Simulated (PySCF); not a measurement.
**[Ra(NH3)4]2+ at several levels of theory**

Computed with PySCF 2.14.0 (density fitting, no spin-orbit coupling) at the geometry relaxed with TPSS:

```xyz
17
[Ra(NH3)4]2+ (singlet)
Ra    0.0000    0.0000    0.0032
N     1.7043    1.7043    1.7033
H     1.5780    1.5780    2.7204
H     2.7207    1.5758    1.5735
H     1.5758    2.7207    1.5735
N    -1.7043   -1.7043    1.7033
H    -1.5780   -1.5780    2.7204
H    -2.7207   -1.5758    1.5735
H    -1.5758   -2.7207    1.5735
N     1.7027   -1.7027   -1.7025
H     2.3384   -2.3384   -1.1943
H     1.1920   -2.3368   -2.3378
H     2.3368   -1.1920   -2.3378
N    -1.7027    1.7027   -1.7025
H    -2.3384    2.3384   -1.1943
H    -1.1920    2.3368   -2.3378
H    -2.3368    1.1920   -2.3378
```

| level | basis | state | HOMO (eV) | gap (eV) | charge on Ra1 (e) | dipole about the centre of mass (D) | largest force component (eV/Å) |
| --- | --- | --- | --- | --- | --- | --- | --- |
| TPSS | Ra CRENBL with ECP78, N def2-SVP, H def2-SVP | singlet | -14.95 | 6.70 | 1.35 | 0.01 | 0.00 |
| TPSS | Ra CRENBL with ECP78, N def2-TZVP, H def2-TZVP | singlet | -15.09 | 6.77 | 1.65 | 0.01 | 0.31 |

Charges are Mulliken's, which hang on the basis. The relaxation used the grid (50, 194), these runs (75, 302) or, all-electron (x2c bases, spin-free X2C Hamiltonian), (99, 590).

Problem. Order these levels, in the first row's basis, by the HOMO–LUMO gap they give here, smallest first.
A. B3LYP
B. HF
C. revPBE
D. BP86

Solution. C (6.33 eV), D (6.67 eV), A (8.03 eV), B (14.58 eV).

Problem. And their other results?

Solution. 
```tsv
level	state	HOMO (eV)	gap (eV)	charge on Ra1 (e)	dipole about the centre of mass (D)	largest force component (eV/Å)
revPBE	singlet	-14.78	6.33	1.32	0.01	0.10
BP86	singlet	-14.90	6.67	1.32	0.01	0.13
B3LYP	singlet	-16.11	8.03	1.37	0.01	0.20
HF	singlet	-20.34	14.58	1.58	0.01	0.89
```

In the first row's basis the gap widens with exact exchange: 6.3 to 6.7 eV for revPBE, BP86, TPSS (none); 8.0 eV for B3LYP (a fixed share); 14.6 eV for Hartree–Fock (rising or full at long range).

No frequency check is given that shows the relaxed geometry to be a minimum.

Timing: 6 timed runs behind this (inputs of 17 atoms) needed 2.8 to 30 s of wall time each (median 6.1 s), on 4 threads of Arm Neoverse V2. The hosts were shared with other jobs.
